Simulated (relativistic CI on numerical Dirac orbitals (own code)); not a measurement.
Level scheme of Es6+

Computed by Dirac-Coulomb-Breit CI, KLI orbitals optimised for each configuration, model QED (radiative potential, 1s self-energy scaled to tabulated hydrogen-like ionisation energies), valence Slater integrals scaled by 0.85 (own radial code, finite nucleus).

Configurations in the expansion (outside the closed core [Rn]): 5f⁷.

The lowest level is 5f⁷ ⁸S°7/2, with 70 % of that term; Hund's rules for 5f⁷ give ⁸S° with J = 7/2, in agreement.

```tsv
No.	Configuration	Term	J	E (eV)	%	Next component (%)	Lifetime (s)	jj configuration (%)
1	5f⁷	⁸S°	7/2	0.0000	70	23 ⁶P°		5f5/2^4 5f7/2^3 (33)
2	5f⁷	⁴D°	7/2	2.5236	15	12 ⁸S°	1.10e-02	5f7/2 (71)
3	5f⁷	⁶P°	5/2	3.3342	37	29 ⁶D°	6.35e-03	5f5/2^5 5f7/2^2 (60)
4	5f⁷	⁶I°	7/2	3.5003	34	23 ⁴H°	1.32e-02	5f5/2^5 5f7/2^2 (62)
5	5f⁷	⁶I°	9/2	3.6554	37	23 ⁴H°	3.96e-02	5f5/2^5 5f7/2^2 (77)
6	5f⁷	⁶P°	3/2	3.8022	54	24 ⁶D°	4.10e-01	5f5/2^4 5f7/2^3 (44)
7	5f⁷	⁶I°	17/2	3.9758	56	29 ⁴K°		5f5/2^5 5f7/2^2 (56)
8	5f⁷	⁶I°	11/2	4.1189	59	18 ⁴H°	3.52e-01	5f5/2^5 5f7/2^2 (43)
9	5f⁷	⁶I°	13/2	4.2994	63	12 ⁴H°	4.89e+00	5f5/2^4 5f7/2^3 (38)
10	5f⁷	⁶I°	15/2	4.3905	71	17 ⁴K°	6.82e-01	5f5/2^4 5f7/2^3 (51)
11	5f⁷	⁶D°	9/2	4.4061	35	23 ⁶I°	2.62e-02	5f5/2^4 5f7/2^3 (65)
12	5f⁷	⁴D°	7/2	4.7516	23	23 ⁶D°	1.08e-02	5f5/2^5 5f7/2^2 (50)
13	5f⁷	⁴G°	5/2	5.0701	21	18 ⁴F°	8.12e-03	5f5/2^5 5f7/2^2 (49)
14	5f⁷	⁶I°	7/2	5.1795	26	13 ⁶D°	5.95e-03	5f5/2^4 5f7/2^3 (47)
15	5f⁷	⁶D°	1/2	5.3161	87	6 ⁴P°	1.53e-02	5f5/2^4 5f7/2^3 (53)
16	5f⁷	⁶P°	5/2	5.3273	32	24 ⁶D°	7.97e-03	5f5/2^4 5f7/2^3 (42)
17	5f⁷	⁶G°	11/2	5.3595	31	24 ⁶F°	6.49e-02	5f5/2^4 5f7/2^3 (45)
18	5f⁷	⁶D°	3/2	5.4345	48	24 ⁶P°	1.47e-02	5f5/2^4 5f7/2^3 (53)
19	5f⁷	⁶G°	9/2	5.4688	17	16 ⁴G°	4.41e-02	5f5/2^5 5f7/2^2 (52)
20	5f⁷	⁴N°	17/2	5.5369	30	27 ²M°	2.21e-02	5f5/2^4 5f7/2^3 (53)
21	5f⁷	⁶G°	3/2	5.6202	33	26 ⁴F°	1.79e-02	5f5/2^4 5f7/2^3 (59)
22	5f⁷	⁴H°	13/2	5.8608	19	17 ⁶I°	2.57e-02	5f5/2^5 5f7/2^2 (54)
23	5f⁷	⁴G°	11/2	5.8750	23	18 ²H°	2.29e-02	5f5/2^5 5f7/2^2 (53)
24	5f⁷	⁶G°	13/2	6.0027	44	19 ⁴H°	1.05e-01	5f5/2^4 5f7/2^3 (43)
25	5f⁷	⁴G°	9/2	6.1357	22	17 ⁶I°	9.69e-03	5f5/2^4 5f7/2^3 (42)
26	5f⁷	⁴F°	7/2	6.1848	19	18 ⁴G°	1.41e-02	5f5/2^4 5f7/2^3 (48)
27	5f⁷	⁴D°	1/2	6.2163	49	44 ⁶F°	3.45e-02	5f5/2^4 5f7/2^3 (46)
28	5f⁷	⁶G°	7/2	6.2969	26	15 ⁶D°	8.23e-03	5f5/2^4 5f7/2^3 (52)
29	5f⁷	⁴N°	19/2	6.3924	47	23 ⁴L°	4.81e-02	5f5/2^4 5f7/2^3 (93)
30	5f⁷	⁴L°	13/2	6.5088	34	27 ⁴H°	1.72e-02	5f5/2^4 5f7/2^3 (84)
31	5f⁷	⁴N°	23/2	6.5181	57	29 ²O°		5f5/2^4 5f7/2^3 (89)
32	5f⁷	⁴I°	15/2	6.5323	26	15 ⁶H°	2.39e-02	5f5/2^5 5f7/2^2 (57)
33	5f⁷	⁶G°	5/2	6.6401	26	25 ⁴G°	1.38e-02	5f5/2^4 5f7/2^3 (65)
34	5f⁷	⁴G°	9/2	6.6891	20	18 ²H°	4.96e-02	5f5/2^4 5f7/2^3 (48)
35	5f⁷	⁴K°	11/2	6.7253	34	19 ²I°	1.15e-02	5f5/2^4 5f7/2^3 (81)
36	5f⁷	⁴L°	15/2	6.7479	51	13 ⁴K°	1.36e-02	5f5/2^4 5f7/2^3 (80)
37	5f⁷	⁴N°	21/2	6.8219	66	13 ⁴M°	8.65e-01	5f5/2^4 5f7/2^3 (72)
38	5f⁷	⁴H°	7/2	6.8487	34	18 ²G°	5.73e-03	5f5/2^4 5f7/2^3 (58)
39	5f⁷	⁶F°	5/2	6.8673	26	21 ⁴F°	2.56e-02	5f5/2^4 5f7/2^3 (49)
40	5f⁷	⁶F°	3/2	6.9618	30	30 ⁶G°	1.65e-02	5f5/2^4 5f7/2^3 (49)
41	5f⁷	⁴H°	11/2	6.9691	30	23 ⁴G°	1.33e-02	5f5/2^4 5f7/2^3 (81)
42	5f⁷	⁴H°	9/2	7.0564	27	18 ⁶G°	1.05e-02	5f5/2^4 5f7/2^3 (66)
43	5f⁷	⁴F°	5/2	7.1184	22	20 ⁶H°	5.84e-03	5f5/2^3 5f7/2^4 (45)
44	5f⁷	⁴N°	17/2	7.1223	34	29 ⁴L°	1.15e-02	5f5/2^3 5f7/2^4 (60)
45	5f⁷	⁴H°	9/2	7.1835	23	22 ⁶F°	8.91e-03	5f5/2^3 5f7/2^4 (50)
```

Energies count from the lowest computed level; ° marks odd parity; lifetimes are radiative, by E1, M1, E2, M2 decay to levels of this space only; some are left blank where a channel outside the calculation adds to the decay or the decay crosses a small, uncertain gap. Filled j subshells are mostly left out of the jj labels.

The mean weight of the leading LS term, summed over parents, in these 45 levels is 37 %, and that of the leading jj configuration (from the same eigenvectors) 57 %, so jj coupling describes them better and the LS labels are nominal.

One configuration and one scale for all Slater integrals: terms of lower spin can come out thousands of cm⁻¹ low, and their order can be wrong.

LS names give the leading component of a level, which can be under half, so a name can repeat, a term be missing and a line seem to break the LS rules.

Time and hardware: the run behind this took 0.52 s on one thread (processor not recorded).
